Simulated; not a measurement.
Gas-phase electronic energies from the program, PBE0-D4/def2-TZVP geometries. CBS: MP2 limit from def2 TZ/QZ plus the TZ coupled-cluster correction, frozen cores. This one scheme is used for every species. DFT in def2-TZVPP. B3LYP here is the variant with VWN-RPA as its local correlation; programs differ in this. HSE06 is defined as in plane-wave codes. def2 core potentials past Kr. For Sb outer-core shells are correlated without core-valence functions, which leaves a few kJ/mol of doubt a bond.

`C#C[O][SbH2]` + `CO[SiH3]` → `[SiH3][O][SbH2]` + `C#COC`  (formal exchange of groups at the Sb–O bond)

`C#C[O][SbH2]`:

Cartesian coordinates in Å:
```
C 1.305 1.307 -0.149
C 0.234 0.867 -0.474
O -0.911 0.413 -0.833
Sb -1.599 -1.304 -0.027
H 2.248 1.713 0.124
H -0.109 -2.128 -0.211
H -1.167 -0.867 1.572
```

`CO[SiH3]`:

Cartesian coordinates in Å:
```
C 0.330 0.300 1.286
O -0.542 -0.398 0.429
Si -0.395 -0.347 -1.206
H 1.368 -0.030 1.160
H 0.028 0.102 2.316
H 0.285 1.382 1.113
H -1.476 -1.199 -1.752
H 0.936 -0.859 -1.636
H -0.532 1.049 -1.709
```

`[SiH3][O][SbH2]`:

Cartesian coordinates in Å:
```
Si -0.340 0.678 1.185
O -0.010 0.289 -0.367
Sb 0.210 -1.432 -1.289
H 0.899 1.089 1.899
H -0.931 -0.484 1.911
H -1.307 1.806 1.208
H -0.354 -0.819 -2.786
H 1.832 -1.128 -1.761
```

`C#COC`:

```xyz
8

C    -1.610   -0.014   -1.326
C    -0.735    0.418   -0.627
O     0.198    0.911    0.118
C     0.984   -0.063    0.814
H    -2.388   -0.380   -1.949
H     0.349   -0.652    1.479
H     1.716    0.499    1.391
H     1.486   -0.719    0.100
```

| level | ΔE (kJ/mol) | difference from CCSD(T)/CBS |
| --- | --- | --- |
| LDA (SPW92) | 3.5 | 7.5 |
| PBE-D4 | 3.3 | 7.3 |
| revPBE-D4 | 4.8 | 8.8 |
| BLYP-D4 | 3.5 | 7.5 |
| B97M-V | -0.4 | 3.6 |
| PBE0-D4 | 0.4 | 4.4 |
| B3LYP-D4 | 0.9 | 4.9 |
| r2SCANh-D4 | -0.2 | 3.8 |
| r2SCAN0-D4 | -1.0 | 3.0 |
| HSE06-D4 | 0.5 | 4.5 |
| BHLYP-D4 | -3.1 | 0.9 |
| CAM-B3LYP-D4 | -1.3 | 2.7 |
| ωB97X-V | -1.9 | 2.1 |
| ωB97M-V | -1.5 | 2.5 |
| B2PLYP | -1.5 | 2.5 |
| PBE-QIDH | -2.4 | 1.6 |
| PBE | 2.8 | 6.8 |
| revPBE | 2.5 | 6.5 |
| BLYP | 2.2 | 6.2 |
| r2SCAN | 0.3 | 4.3 |
| PBE0 | 0.1 | 4.1 |
| B3LYP | 0.1 | 4.1 |
| r2SCANh | -0.3 | 3.7 |
| r2SCAN0 | -1.1 | 2.9 |
| HSE06 | 0.2 | 4.2 |
| BHLYP | -2.6 | 1.4 |
| HF/def2-SVP | -2.8 | 1.2 |
| MP2/def2-SVP | -0.5 | 3.5 |
| CCSD/def2-SVP | -1.2 | 2.8 |
| CCSD(T)/def2-SVP | -0.8 | 3.2 |
| HF/def2-TZVPP | -6.6 | -2.6 |
| MP2/def2-TZVPP | -2.3 | 1.7 |
| SCS-MP2/def2-TZVPP | -3.5 | 0.5 |
| CCSD/def2-TZVPP | -3.6 | 0.4 |
| CCSD(T)/def2-TZVPP | -2.9 | 1.1 |
| HF/def2-QZVPP | -7.5 | -3.5 |
| MP2/def2-QZVPP | -3.2 | 0.8 |
| SCS-MP2/def2-QZVPP | -4.5 | -0.5 |
| MP2/CBS(def2) | -3.4 | 0.6 |
| CCSD/CBS(def2) | -4.7 | -0.7 |
| CCSD(T)/CBS | -4.0 | 0 |

Largest T1 diagnostic among the species: 0.015.

From BLYP to BHLYP (50 % exact exchange), in def2-TZVPP and without D4, ΔE moves by −4.8 kJ/mol. Leaving LDA and LC-ωPBE aside and taking each functional with its dispersion term where it has one, the values spread over 7.9 kJ/mol, from BHLYP-D4 to revPBE-D4. In def2-TZVPP, CCSD(T) changes the Hartree–Fock value by +3.6 kJ/mol (the triples alone add +0.6 kJ/mol) and MP2 changes it by +4.3 kJ/mol.

CCSD(T)/CBS has its own doubt, a few kJ/mol and more with outer-core shells, so smaller differences from it don't rank the levels.

Wall times of runs on species here (7 to 9 atoms): revPBE-D4/def2-TZVPP single point (4 runs), 1.7 to 2.2 s each; BHLYP-D4/def2-TZVPP single point (4 runs), 2 to 5.5 s each; CCSD(T)/def2-SVP single point (4 runs), 1.6 to 6.5 s each; r2SCAN0-D4/def2-TZVPP single point (4 runs), 3.1 to 6 s each; MP2/def2-QZVPP single point (3 runs), 11 to 16 s each; PBE0-D4/def2-TZVP vibrational analysis (3 runs), 75 to 90 s each. They ran on 2 threads of AMD EPYC 9B14 or Arm Neoverse V2 (where recorded). Some hosts were shared, and the program was a development build.
